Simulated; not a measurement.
All-electron atom: the dysprosium ion Dy3+ in [Kr] 4d10 4f11 5s2 5p4 (not the ground configuration).

All-electron calculation, scalar-relativistic Kohn-Sham, PBE, spin-polarised, spherical densities, finite nucleus; open shells are filled with parallel spins first (spin-orbit coupling, left out, can overturn this in heavy ions); Fermi nuclear charge, rms radius 5.2218 fm. Program: a radial shooting solver on a logarithmic mesh with Libxc functionals.

Energy parts (hartree):
| part | energy |
|---|---|
| total | -12153.1348 |
| kinetic | 13109.1202 |
| electron-nucleus | -29683.3616 |
| Hartree | 4683.6720 |
| exchange-correlation | -262.5655 |

Orbitals (lengths in bohr, moments of r in powers of bohr; <r^-3> diverges for s and p1/2; r(max) is where P^2 peaks; r(90%) holds 90 % of the orbital's charge):
1s up: occ. 1; eigenvalue (hartree) -1972.578; r(max) 0.01338; <r> 0.02112; r(90%) 0.0382
1s down: occ. 1; eigenvalue (hartree) -1972.573; r(max) 0.01338; <r> 0.02112; r(90%) 0.0382
2s up: occ. 1; eigenvalue (hartree) -329.2389; r(max) 0.07604; <r> 0.08977; r(90%) 0.139
2s down: occ. 1; eigenvalue (hartree) -329.2355; r(max) 0.07604; <r> 0.08977; r(90%) 0.139
2p up: occ. 3; eigenvalue (hartree) -292.2685; r(max) 0.06168; <r> 0.07945; r(90%) 0.129; <r^-3> 12810
2p down: occ. 3; eigenvalue (hartree) -292.2636; r(max) 0.06168; <r> 0.07945; r(90%) 0.129; <r^-3> 12810
3s up: occ. 1; eigenvalue (hartree) -73.95375; r(max) 0.2154; <r> 0.2345; r(90%) 0.344
3s down: occ. 1; eigenvalue (hartree) -73.91054; r(max) 0.2154; <r> 0.2345; r(90%) 0.344
3p up: occ. 3; eigenvalue (hartree) -62.60012; r(max) 0.2117; <r> 0.2334; r(90%) 0.349; <r^-3> 2724
3p down: occ. 3; eigenvalue (hartree) -62.55645; r(max) 0.2116; <r> 0.2333; r(90%) 0.349; <r^-3> 2727
3d up: occ. 5; eigenvalue (hartree) -47.99185; r(max) 0.1729; <r> 0.2121; r(90%) 0.330; <r^-3> 364.8
3d down: occ. 5; eigenvalue (hartree) -47.95763; r(max) 0.1729; <r> 0.2120; r(90%) 0.330; <r^-3> 365.1
4s up: occ. 1; eigenvalue (hartree) -15.36672; r(max) 0.4943; <r> 0.5308; r(90%) 0.763
4s down: occ. 1; eigenvalue (hartree) -15.27000; r(max) 0.4943; <r> 0.5307; r(90%) 0.763
4p up: occ. 3; eigenvalue (hartree) -11.63612; r(max) 0.5164; <r> 0.5629; r(90%) 0.819; <r^-3> 607.1
4p down: occ. 3; eigenvalue (hartree) -11.53983; r(max) 0.5164; <r> 0.5628; r(90%) 0.819; <r^-3> 606.7
4d up: occ. 5; eigenvalue (hartree) -6.55578; r(max) 0.5355; <r> 0.6128; r(90%) 0.923; <r^-3> 67.68
4d down: occ. 5; eigenvalue (hartree) -6.45777; r(max) 0.5355; <r> 0.6123; r(90%) 0.922; <r^-3> 67.69
4f up: occ. 7; eigenvalue (hartree) -1.07704; r(max) 0.5447; <r> 0.8744; r(90%) 1.53; <r^-3> 8.707
4f down: occ. 4; eigenvalue (hartree) -0.97174; r(max) 0.5446; <r> 0.8825; r(90%) 1.56; <r^-3> 8.700
5s up: occ. 1; eigenvalue (hartree) -2.82940; r(max) 1.161; <r> 1.293; r(90%) 1.86
5s down: occ. 1; eigenvalue (hartree) -2.71181; r(max) 1.161; <r> 1.299; r(90%) 1.87
5p up: occ. 3; eigenvalue (hartree) -1.94823; r(max) 1.319; <r> 1.502; r(90%) 2.19; <r^-3> 80.38
5p down: occ. 1; eigenvalue (hartree) -1.83996; r(max) 1.325; <r> 1.521; r(90%) 2.23; <r^-3> 78.23

The highest occupied level is 4f down at -26.442 eV. Summed over all electrons, <r^2> = 33.64 bohr^2, which gives a Langevin (diamagnetic) susceptibility term of -26.6 x 10^-6 cm^3/mol. The spin density at the nucleus is -4.167 e/bohr^3 (1s -1.148, 2s -0.163, 3s -7.090, 4s 1.836, 5s 2.398). The electron density at the nucleus is 7.776e+05 e/bohr^3 (large components only). Spin moment in Bohr magnetons: 5. The density falls to 0.001 e/bohr^3 at r = 3.26 bohr.

The calculation behind this needed 0.35 s on one thread (processor not recorded).
